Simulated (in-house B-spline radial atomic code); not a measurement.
**Ionising Ra7+ with different functionals**

Computed with an all-electron radial atomic-structure program (B-spline basis): scalar-relativistic (spin-free X2C) Hamiltonian, Fermi nucleus of rms radius 5.7211 fm, spin-polarised at highest spin, spherical fractional occupations for the functionals, the average over the highest-spin determinants for Hartree-Fock. The ionisation energy is the difference of two self-consistent energies, [Xe] 4f14 5d10 6s2 6p1 → [Xe] 4f14 5d10 6s2, without Breit or QED terms; ε is the level of the shell that loses the electron (its least bound occupied spin orbital). There is no spin-orbit coupling in this Hamiltonian.

Hybrids are left out here: with spherical fractional occupations of an open shell their exact exchange keeps a self-interaction that integer-occupation calculations don't have.

| method | rung | ΔSCF (eV) | -ε(6p) (eV) |
| --- | --- | --- | --- |
| Hartree-Fock | Hartree-Fock | 90.64 | 90.85 |
| LDA VWN5 | LDA | 92.26 | 86.28 |
| LDA PW92 | LDA | 92.25 | 86.27 |
| LDA exchange-only | LDA | 90.83 | 84.93 |
| PBE | GGA | 91.73 | 85.82 |
| PBEsol | GGA | 91.79 | 85.93 |
| BLYP | GGA | 91.85 | 85.84 |
| RPBE | GGA | 91.53 | 85.67 |
| PW91 | GGA | 91.87 | 85.96 |
| BP86 | GGA | 91.88 | 86.01 |
| AM05 | GGA | 91.79 | 85.94 |
| OLYP | GGA | 91.59 | 85.80 |
| TPSS | meta-GGA | 91.38 | 85.62 |
| SCAN | meta-GGA | 91.74 | 85.92 |
| r2SCAN | meta-GGA | 91.31 | 85.80 |
| revTPSS | meta-GGA | 91.31 | 85.60 |

(1) How do they compare with the NIST value?

Results:

(1) NIST lists 97 eV ± 2.1 (tabulated theory, ground level to ground level). Errors run from -6.36 to -4.74 eV. The correlated functionals all miss on the same side by more than they spread, so the cause is common to them (spin-orbit coupling, Breit-QED terms, multiplet and fine-structure energies, or a listed next ion that isn't the cheapest removal here) and closeness doesn't rank the functionals. Hartree-Fock also lacks correlation.

Cost: 16 timed runs behind this needed 0.36 to 0.7 s of wall time each (median 0.41 s), on one thread (processor not recorded).
